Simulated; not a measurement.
One change: `F[CH]1[SiH2][Al]1[F]` becomes `[F][Al]1[CH2][SiH2]1`.

PBE0-D4/def2-TZVP geometries, multiplicity 1.

```json
{"property": "size of the dipole moment (ωB97M-V/def2-TZVPP) / D", "`F[CH]1[SiH2][Al]1[F]`": "1.48"}
{"property": "LUMO energy (PBE0/def2-TZVPP) / eV", "`F[CH]1[SiH2][Al]1[F]`": "-1.75"}
{"property": "HOMO energy (B3LYP/def2-TZVPP) / eV", "`F[CH]1[SiH2][Al]1[F]`": "-6.74"}
{"property": "HOMO energy (PBE/def2-TZVPP) / eV", "`F[CH]1[SiH2][Al]1[F]`": "-5.83"}
{"property": "LUMO energy (B3LYP/def2-TZVPP) / eV", "`F[CH]1[SiH2][Al]1[F]`": "-1.96"}
{"property": "HOMO energy (ωB97M-V/def2-TZVPP) / eV", "`F[CH]1[SiH2][Al]1[F]`": "-8.92"}
```

Task: Give the same properties after the change, and the shifts. (An estimate is asked.)

Result: the program gave:
```tsv
property	`[F][Al]1[CH2][SiH2]1`	shift
size of the dipole moment (ωB97M-V/def2-TZVPP) / D	0.78	-0.70
LUMO energy (PBE0/def2-TZVPP) / eV	-1.49	0.26
HOMO energy (B3LYP/def2-TZVPP) / eV	-6.21	0.53
HOMO energy (PBE/def2-TZVPP) / eV	-5.37	0.46
LUMO energy (B3LYP/def2-TZVPP) / eV	-1.67	0.29
HOMO energy (ωB97M-V/def2-TZVPP) / eV	-8.36	0.56
```

With PBE0 the HOMO rises by 0.54 eV and the LUMO rises by 0.26 eV, so the gap narrows by about 0.28 eV. PBE moves the HOMO by 0.46 eV and ωB97M-V by 0.56 eV. Dipoles are sizes alone; their direction can turn.

B3LYP here is the variant with VWN-RPA as its local correlation; programs differ in this.

Positive LUMOs are unbound, so they and the gaps depend on the basis.

Wall-clock times of runs on species here (8 atoms): PBE0-D4/def2-TZVPP single point (2 runs), 1.6 to 3.4 s each; B97M-V/def2-TZVPP single point (2 runs), 4.4 to 12 s each; wB97M-V/def2-TZVPP single point (2 runs), 6 to 14 s each; PBE0-D4/def2-TZVP relaxation (2 runs), 18 to 34 s each; PBE0-D4/def2-TZVP vibrational analysis (2 runs), 54 s to 2.1 min each. They ran on 2 threads of Arm Neoverse V2 or Intel Xeon 6975P-C. The hosts were shared, so the times are rough. The program was a development build.
